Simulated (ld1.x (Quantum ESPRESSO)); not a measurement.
# Pseudopotential generation for Gd (Z = 64): TM, PBE, scalar-relativistic.

ld1.x (Quantum ESPRESSO) 7.5 input, shortened:

```
&input
   title='Gd', zed=64., rel=1, dft='PBE', iswitch=3,
   config='[Xe] 4f7 5d1 6s2 6p0'
 /
 &inputp
   pseudotype=2, tm=.true., lloc=1,
   nlcc=.true., new_core_ps=.true.
 /
3
5S  1  0   2.00   0.00  2.10  2.10  0.0
5D  3  2   1.00   0.00  2.35  2.35  0.0
5P  2  1   6.00   0.00  2.10  2.10  0.0
 &test
   configts(1)='5s2 5p6 5d1 6s2 6p0'
 /
```

Occupied shells without a wave of their own: 6s. They enter only through the test configuration that unscreens the potential, and ld1.x also counts them in the model core charge.

All-electron outer shells of the reference configuration (PBE, scalar-relativistic, ld1.x):

| shell | level (eV) | outermost node (bohr) | outermost maximum (bohr) |
| --- | --- | --- | --- |
| 4d | -147.72 | 0.27 | 0.56 |
| 5s | -49.74 | 0.65 | 1.20 |
| 5p | -27.26 | 0.70 | 1.35 |
| 4f | -8.70 | – | 0.56 |
| 6s | -4.13 | 1.60 | 3.37 |
| 5d | -2.53 | 0.79 | 1.95 |
| 6p | -1.33 | 1.93 | 4.55 |

(1) Estimate the cutoffs (Ry, on a coarse ladder) from which the occupation-weighted sum of valence levels, in a spherical-Bessel basis at the reference potential, stays within 10 and 1 mRy of its value at 400 Ry.

(2) Does the potential have ghost states?

(3) Which valence shell sets the plane-wave cutoff?

(4) Tests: 5s2 5p6 5d1 6s1 6p0; 5s2 5p6 5d1 6s0 6p0; 5s2 5p6 5d0 6s0 6p0; 5s2 5p6 5d2 6s0 6p0; 5s2 5p5 5d1 6s2 6p0; 5s2 5p6 5d1 6s0 6p2; 5s1 5p6 5d1 6s2 6p0. Which has the largest error in its energy relative to the reference configuration, and how large is it?

## Answers

(1) 30 Ry and 50 Ry.

(2) No extra level below or beside the all-electron valence levels (s, d, p, f tested).

(3) 5s: its level needs 40 Ry to come within 1 mRy, against 30 Ry for 5p.

(4) 5s1 5p6 5d1 6s2 6p0, with -495 meV (all-electron minus pseudo) on +55.32 eV.

ld1.x takes every shell without a wave as core, so the model core holds the 6s electrons as well and exchange and correlation see them twice. This cancels in the reference configuration, but the file is broken for other ones, and its errors say nothing about a proper core correction.

The run behind this needed 2.6 s (wall time) on one thread (processor not recorded).
